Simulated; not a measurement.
```yaml
crystal:
  periodic: [false, false, false]
  atoms:
    - {symbol: Au, position_ang: [0.054642, 0.022942, 0.664470]}
    - {symbol: C, position_ang: [-0.026347, 0.027171, 2.539875]}
    - {symbol: O, position_ang: [-0.015146, 0.088560, 3.725666]}
    - {symbol: C, position_ang: [0.085493, -0.053935, -1.464380]}
    - {symbol: H, position_ang: [-1.005809, -0.046969, -1.794311]}
    - {symbol: H, position_ang: [0.561078, -0.937451, -1.839455]}
    - {symbol: H, position_ang: [0.512066, 0.871576, -1.835680]}
basis:
  gaussian: {orbitals: def2-mTZVPP, point_charges: [{charge: 2.00, position_ang: [4.548, 0.505, -0.210]}]}
hamiltonian: {xc: {name: SPW92}}
scf: {omitted_lower_state_checks: [starts]}
output: {forces: true}
```

```sh
$ dft run in.yaml --threads 4 --pin off --events-out ev --progress --plain --max-ram 3916MiB
```

Output, abridged:

```
Functional definition: SPW92
1019 factors; their error is unknown
mean field evaluation 1: about -7815.9465 eV, gradient 6.9e1 eV
mean field evaluation 2: about -7771.7843 eV, gradient 1.4e2 eV
mean field evaluation 4: about -7824.4511 eV, gradient 3.1e1 eV
mean field evaluation 8: about -7826.2517 eV, gradient 2.7e-1 eV
mean field evaluation 16: about -7826.2392 eV, gradient 5.1e-5 eV
mean field -7826.23922821 eV, -287.6089868213 hartree, gradient 5.1e-5 eV, S^2 0.000000; 0 other end points of the search recorded, 0 dependent functions left out
reference -7826.23926874 eV, -287.6089883107 hartree; 21, 21 occupied and 92, 92 virtual orbitals, 1019 factors
Total energy: -7826.23926874 eV, -287.6089883107 hartree
Atom 0 at     0.054642     0.022942     0.664470 Å, force     0.284865    -0.391661    -2.441177 eV/Å
Atom 1 at    -0.026347     0.027171     2.539875 Å, force     0.027235     0.567116     6.350757 eV/Å
Atom 2 at    -0.015146     0.088560     3.725666 Å, force    -0.084919    -0.386363    -5.243307 eV/Å
Atom 3 at     0.085493    -0.053935    -1.464380 Å, force    -1.311229     0.774685     1.875214 eV/Å
Atom 4 at    -1.005809    -0.046969    -1.794311 Å, force     0.912647    -0.103858     0.417947 eV/Å
Atom 5 at     0.561078    -0.937451    -1.839455 Å, force     0.434108    -0.776427    -0.461774 eV/Å
Atom 6 at     0.512066     0.871576    -1.835680 Å, force     0.293881     0.383635    -0.497365 eV/Å
Dipole moment:    -0.675858    -0.065024     0.356450 e Å
Checks for a lower state left out: starts
```

Run time 0.55 s (4 threads of Arm Neoverse V2 on a shared host).

In the def2 sets Au takes a core potential; there is no spin–orbit coupling.
